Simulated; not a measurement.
`BC1(C)C=N1` + `[NH2][GaH2]` → `B[NH][GaH2]` + `CC1C=N1`  (ligand exchange at a B–C bond)

Gas-phase electronic energies from the program, PBE0-D4/def2-TZVP geometries. CCSD(T)/CBS is the MP2 limit (def2-TZVPP, def2-QZVPP) plus CCSD(T) − MP2 in def2-TZVPP, frozen cores. Functionals use def2-TZVPP. For Ga outer-core shells are correlated without core-valence functions, which leaves a few kJ/mol of doubt a bond. Scalar relativity is left out up to krypton.

`BC1(C)C=N1`:

Cartesian coordinates in Å:
```
B 1.140 1.082 -0.122
C 0.093 0.012 0.175
C -0.408 -0.940 -0.882
C -0.766 0.238 1.362
N 0.103 -0.584 1.653
H 1.644 1.683 0.781
H 1.435 1.344 -1.253
H -0.785 -0.388 -1.746
H 0.398 -1.589 -1.235
H -1.211 -1.578 -0.507
H -1.643 0.721 1.773
```

`[NH2][GaH2]`:

Z-matrix (Å, degrees):
```
N
Ga 1 1.813
H 1 1.006 2 124.1
H 1 1.006 2 124.0 3 -180.0
H 2 1.561 1 116.7 3 -180.0
H 2 1.561 1 116.7 3 0.0
```

`B[NH][GaH2]`:

```xyz
8

B     1.240    0.590   -0.348
N    -0.005    0.006   -0.610
Ga   -1.203   -0.577    0.680
H     1.951    0.937   -1.252
H     1.583    0.738    0.793
H    -0.265   -0.105   -1.580
H    -0.765   -0.388    2.162
H    -2.536   -1.201    0.156
```

`CC1C=N1`:

Z-matrix (Å, degrees):
```
C
C 1 1.499
H 1 1.093 2 110.9
H 1 1.092 2 111.0 3 120.2
H 1 1.094 2 110.9 3 -119.6
C 2 1.443 1 123.2 3 -141.1
N 2 1.527 1 118.6 3 -82.8
H 2 1.089 1 115.5 3 58.5
H 6 1.084 2 152.6 1 -76.7
```

Q: Is it downhill or uphill in electronic energy at CCSD(T)/CBS, and by how much? (Estimate.)

A: The calculation gave: Downhill: ΔE = -1.18 eV.

Q: What do these levels give: PBE0-D4, r2SCANh-D4, r2SCAN0-D4, CAM-B3LYP-D4, B2PLYP, PBE-QIDH, PBE, revPBE, BLYP, PBE0, r2SCANh, CCSD/def2-SVP? (Best estimate.)

A: The calculation gave: PBE0-D4 -1.21, r2SCANh-D4 -1.18, r2SCAN0-D4 -1.21, CAM-B3LYP-D4 -1.25, B2PLYP -1.22, PBE-QIDH -1.24, PBE -1.16, revPBE -1.15, BLYP -1.17, PBE0 -1.22, r2SCANh -1.18, CCSD/def2-SVP -1.38 eV.

Largest T1 diagnostic among the species: 0.014.

From r2SCAN to r2SCAN0 (25 % exact exchange), in def2-TZVPP and without D4, ΔE moves by −0.06 eV. In def2-TZVPP, CCSD(T) changes the Hartree–Fock value by +0.11 eV (the triples alone add +0.03 eV) and MP2 changes it by +0.13 eV.

Wall times of runs on species here (6 to 11 atoms): PBE0-D4/def2-TZVPP single point (4 runs), 0.45 to 3.2 s each on 2 to 4 threads; CAM-B3LYP-D4/def2-TZVPP single point (4 runs), 0.5 to 3.7 s each on 2 to 4 threads; r2SCANh-D4/def2-TZVPP single point (4 runs), 0.7 to 6 s each on 2 to 4 threads; MP2/def2-QZVPP single point (3 runs), 17 to 32 s each on 2 threads; CCSD(T)/def2-QZVPP single point, 34 s on 4 threads; PBE0-D4/def2-TZVP vibrational analysis (4 runs), 11 s to 3.2 min each on 2 to 4 threads. They ran on various AMD EPYC and Arm Neoverse processors. The hosts were shared, so the times are rough. The program was a development build.
